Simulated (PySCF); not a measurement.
**A series of derivatives of [SiH3]CC1C[SiH2][SiH2]1**

Parent skeleton `[SiH3:1][CH2:2][CH:3]1[CH2:4][SiH2:5][SiH2:6]1`; one hydrogen on atom 5 is replaced by X. Hydrogens on one atom are averaged.

Theory: geometry: GFN2-xTB, NMR shieldings at PBE0/pcSseg-1/GIAO, in PySCF (non-relativistic Hamiltonian, isolated molecule, averaged over atoms made equivalent by symmetry, fast rotation or ring inversion, a single conformation).

References, each an isolated molecule treated in the same way: $^{29}$Si and $^{13}$C and $^{1}$H vs TMS.

Question: Give δ (ppm) for X = CH3, propynyl, CH2Cl, CHF2, CHO, CONH2, OCH3, CH2F, NH2.

Answer: 
```
       X                                SMILES    Si1    C2    C3    C4    Si5    Si6  H(Si1)  H(C2)  H(C3)
     CH3       C[Si@@H]1C[C@H](C[SiH3])[SiH2]1  -75.5  22.6  23.8  29.6  -34.0  -45.7    3.76   1.10   1.77
propynyl   CC#C[Si@@H]1C[C@@H](C[SiH3])[SiH2]1  -75.4  22.3  25.7  31.6  -61.1  -42.2    3.75   1.09   2.08
   CH2Cl     [SiH3]C[C@@H]1C[Si@H](CCl)[SiH2]1  -75.5  21.9  23.6  25.0  -30.8  -35.2    3.80   1.10   1.79
    CHF2   FC(F)[Si@@H]1C[C@H](C[SiH3])[SiH2]1  -75.0  21.6  26.5  22.0  -31.7  -39.5    3.83   1.15   1.98
     CHO    O=C[Si@@H]1C[C@@H](C[SiH3])[SiH2]1  -75.5  22.3  27.6  21.5  -47.9  -43.4    3.89   1.17   2.25
   CONH2  NC(=O)[Si@@H]1C[C@H](C[SiH3])[SiH2]1  -75.4  22.1  24.7  25.5  -54.0  -38.6    3.83   1.11   1.86
    OCH3     CO[Si@@H]1C[C@@H](C[SiH3])[SiH2]1  -73.5  22.0  23.6  38.8   10.7  -44.7    3.78   1.09   1.78
    CH2F      FC[Si@@H]1C[C@H](C[SiH3])[SiH2]1  -75.6  22.1  25.0  21.2  -37.8  -39.2    3.80   1.11   1.90
     NH2      N[Si@@H]1C[C@@H](C[SiH3])[SiH2]1  -74.8  21.2  23.4  36.6  -16.3  -32.6    3.77   1.09   1.81
```

Question: Which position responds most, and to which substituents?

Answer: Si5: from -61.1 ppm with propynyl to 10.7 ppm with OCH3.

Cost: 9 timed runs behind this (PBE0/pcSseg-1 NMR shielding; inputs of 20 to 23 atoms) needed 36 s to 3.3 min of wall time each (median 2.4 min), on one thread of various Arm Neoverse and Intel Xeon processors. The hosts were shared with other jobs, which can slow a run.
